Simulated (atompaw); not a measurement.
**Building the PAW (atompaw) potential for Kr (Z = 36) (PBEsol, scalar-relativistic).**

atompaw 4.2.0.5 input, output lines left out:

```
Kr 36
GGA-PBESOL scalarrelativistic loggrid 1500 logderivrange -8 5 326
4 4 3 0 0 0
0 0 0
c
c
c
v
c
c
v
v
2
1.45 1.10 0.95 1.40
y
-1.25
n
y
-0.3
n
y
-3.65
n
bloechl besselshape
bessel
```

(1) Does the generator finish with these settings?

Answers

(1) No. atompaw 4.2.0.5 stopped with "atompaw: The overlap operator has at least one negative eigenvalue!": the overlap operator built from these waves and projectors is not positive definite.

Run time: the atompaw run behind this lasted 3.2 s of wall time on one thread (processor not recorded).
